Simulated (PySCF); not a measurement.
The group X on vinyl-X is varied. All species are isolated molecules in the gas phase. One relaxed conformer stands for each flexible species; it need not be the lowest. Strings in code marks are SMILES.

These are PBE-D3(BJ)/def2-TZVP // B3LYP-D3(BJ)/def2-TZVP in PySCF 2.14.0 values and carry that method's errors. All candidates: neutral, multiplicity 1. Delta-SCF ions had no search for a lower state. Excitations are Tamm–Dancoff values on a coarser integration grid. The basis has no diffuse functions, so Rydberg states are missing or too high.

```json
{
  "vertical ionisation energy (Delta-SCF)": "8.79 eV",
  "brightest of the four lowest singlets (TDA)": "6.72 eV",
  "S1 excitation (TDA)": "6.64 eV"
}
```

Problem. Which member has these values?
A. `C=CC1CC1` (C–C–C–C torsion 145°)
B. `C=CBr`
C. `C#CC=C`
D. `C=CC(C)=O` (C–C–C–O torsion 0°)

Solution. A, `C=CC1CC1` (C–C–C–C torsion 145°). The others give `C=CC(C)=O` (C–C–C–O torsion 0°): 9.34 eV, 6.12 eV, 3.20 eV; `C#CC=C`: 9.35 eV, 5.71 eV, 4.96 eV; `C=CBr`: 9.60 eV, 6.07 eV, 5.66 eV
